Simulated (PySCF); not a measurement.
What does the PBE0-D3(BJ)/def2-SVP structure of `O=C(CC(F)F)O[SiH3]` look like in three dimensions?

```
atom  x, y, z in Å
O1     0.4472   -0.5022   -0.8737
C2     0.1837   -0.1674    0.2551
C3    -1.1931   -0.2273    0.8580
C4    -2.2762   -0.1269   -0.1865
F5    -2.3200    1.1335   -0.6705
F6    -3.4748   -0.3964    0.3769
O7     1.1118    0.2667    1.1035
Si8    2.7322    0.3356    0.5143
H9    -1.2882   -1.1915    1.3832
H10   -1.3213    0.5673    1.6063
H11   -2.1126   -0.8157   -1.0313
H12    3.1977   -1.0297    0.1573
H13    3.4807    0.8600    1.6854
H14    2.8162    1.2748   -0.6333
```

Orientation and origin are arbitrary. Atoms count from 1 in this order. Si8 (oxygen-bound silicon) is distorted tetrahedral (angles from 102.6° to 112.2°). Of the pairs four or more bonds apart, O1···H11 is among the closest relative to their van der Waals radii: 2.58 Å, 95 % of the sum of Bondi's values. O7 (oxygen singly bound to a carbonyl carbon) is bent (angle 116.8°). The C–O distances run from 1.207 Å (O1=C2, drawn double) to 1.330 Å (C2–O7, drawn single), a spread of 0.123 Å.

Bonds between heavy atoms (Å): O1=C2 1.207, C2–C3 1.504, C3–C4 1.508, C4–F5 1.351, C4–F6 1.352, C2–O7 1.330, O7–Si8 1.726.

Computed with PySCF, PBE0-D3(BJ)/def2-SVP geometry optimisation, gas phase.

Point group: C1 (no symmetry element, even within 0.4 Å). PBE0-D3(BJ)/def2-SVP frequencies: not computed here. The numbers are those of one conformer (O1–C2–C3–C4 -26°, C2–C3–C4–F5 -72°, O1–C2–O7–Si8 0°).

Hardware: one thread, Intel Xeon at 2.50 GHz (x86_64), no GPU, shared host with 64 logical CPUs at a one-minute load of 64. Cost: 2.8 min of wall time, 0.57 GiB resident at most. This is the geometry optimisation.
